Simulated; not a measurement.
Correlation energies from several functionals, in hartree. Species: Hs+ [Rn] 5f14 6d5 7s2; Bi [Hg] 6p3; S+ [Ne] 3s2 3p3. Method: non-relativistic Kohn-Sham, exchange-only LDA, spin-polarised, spherical densities, point nucleus; computed with a radial shooting solver on a logarithmic mesh with Libxc functionals. Every spin shell is full or empty, so the densities are truly spherical. Functionals are evaluated on that one density, not self-consistently.

| functional | Hs+ | Bi | S+ |
|---|---|---|---|
| PW92 | -11.616 | -8.6243 | -1.1552 |
| VWN5 | -11.661 | -8.6596 | -1.1612 |
| Wigner | -5.7265 | -4.4144 | -0.69785 |
| PBE | -7.0189 | -5.0872 | -0.53938 |
| PBEsol | -7.8069 | -5.6936 | -0.63401 |
| P86 | -7.8533 | -5.7179 | -0.61320 |
| TPSS | -7.0127 | -5.0824 | -0.54507 |
| revTPSS | -7.0619 | -5.1261 | -0.55950 |
| SCAN | -7.0921 | -5.1217 | -0.53906 |
| r2SCAN | -7.0929 | -5.1394 | -0.54413 |
| B95 | -8.7938 | -6.3057 | -0.62809 |

Time and hardware: 3 timed runs behind this took 0.12 to 0.37 s of wall time each, on one thread (processor not recorded).
